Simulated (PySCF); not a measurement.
Ag(en)F2, C2H8AgF2N2 (doublet state).
Geometry (PBE0-D3(BJ)/def2-SVP, Å), atoms numbered from 1 in this order:
```
atom  x, y, z in Å
Ag1   -1.2779   -1.3130   -0.0038
N2     0.9735   -1.0515    0.0675
C3     1.2909    0.3226   -0.3001
C4     0.2871    1.2881    0.3229
N5    -1.0696    0.9390   -0.0766
H6     1.2802   -1.2894    1.0097
H7     1.3655   -1.7505   -0.5598
H8     2.3145    0.6236   -0.0146
H9     1.2330    0.3997   -1.3983
H10    0.3447    1.2115    1.4208
H11    0.5645    2.3245    0.0602
H12   -1.2945    1.2429   -1.0228
H13   -1.7947    1.3034    0.5376
F14   -3.2515   -1.0441    0.0022
F15   -0.9984   -3.2830   -0.0009
```

The calculation used PySCF 2.14.0, PBE0-D3(BJ)/def2-SVP geometry optimisation, gas phase, def2 core potentials past Kr.

Masses are those of the commonest isotopes; rigid-rotor values at the optimised geometry. The values belong to one conformer.

Q: Give the principal moments of inertia and the rotational constants in cm⁻¹.

A: Ia = 193.65, Ib = 375.97, Ic = 551.37 u·Å²; 505379 MHz·u·Å²/I gives 2610, 1344 and 916.6 MHz, that is A = 0.08705, B = 0.04484, C = 0.03057 cm⁻¹.

Q: Classify the top.

A: An asymmetric top: κ = (2 × 1344 − 2610 − 916.6)/(2610 − 916.6) ≈ -0.49.

Q: What does the inertial defect say?

A: Not planar: Δ = Ic − Ia − Ib = -18.25 u·Å². For a rigid frame Δ = −2 Σ m c², so Σ m c² = 9.13 u·Å² lies off the ab plane: 6.68 from hydrogen and 2.44 from heavier atoms. The atom farthest from that plane is 1.41 Å away.

Q: Give the other two planar moments, Paa and Pbb, and the rms extents of the mass along the axes.

A: Paa = Σ m a² = (Ib + Ic − Ia)/2 = 366.84 and Pbb = Σ m b² = (Ia + Ic − Ib)/2 = 184.52 u·Å². With the mass M = 204.97 u, the rms extents √(P/M) along a, b and c are 1.34, 0.95, 0.21 Å.

Q: Predict some low-J microwave lines.

A: The dipole components are |μa| = 11.26 D, |μb| = 0.05 D, |μc| = 0.03 D. The squared components, which scale the intensities, stand as 1.00 : 0.00 : 0.00 (a : b : c). Some lines, for components of 0.1 D or more:

```csv
type,branch,"J(Ka,Kc)",MHz,lower level (cm⁻¹)
a,Q,"1(1,0) ← 1(1,1)",428,0.118
a,Q,"3(2,1) ← 3(2,2)",432,0.650
a,Q,"2(1,1) ← 2(1,2)",1283,0.254
a,R,"1(0,1) ← 0(0,0)",2261,0.000
a,Q,"3(1,2) ← 3(1,3)",2553,0.457
a,R,"2(1,2) ← 1(1,1)",4094,0.118
a,R,"2(0,2) ← 1(0,1)",4430,0.075
a,R,"2(1,1) ← 1(1,0)",4949,0.132
a,R,"3(1,3) ← 2(1,2)",6089,0.254
a,R,"3(0,3) ← 2(0,2)",6442,0.223
a,R,"3(2,2) ← 2(2,1)",6782,0.424
a,R,"3(2,1) ← 2(2,0)",7123,0.427
a,R,"3(1,2) ← 2(1,1)",7359,0.297
```

For this open shell read J as N, the rotation without spin; fine and hyperfine splittings come on top. No frequency check. ⟨S²⟩ = 0.756 (exact for a doublet: 0.75). Zero-point vibration and centrifugal distortion are left out. Quadrupole hyperfine structure (14N) is left out.

On Intel Xeon Platinum 8488C, one thread, shared host, this took 4.0 min wall and 0.75 GiB of memory at its peak. This is the geometry optimisation.
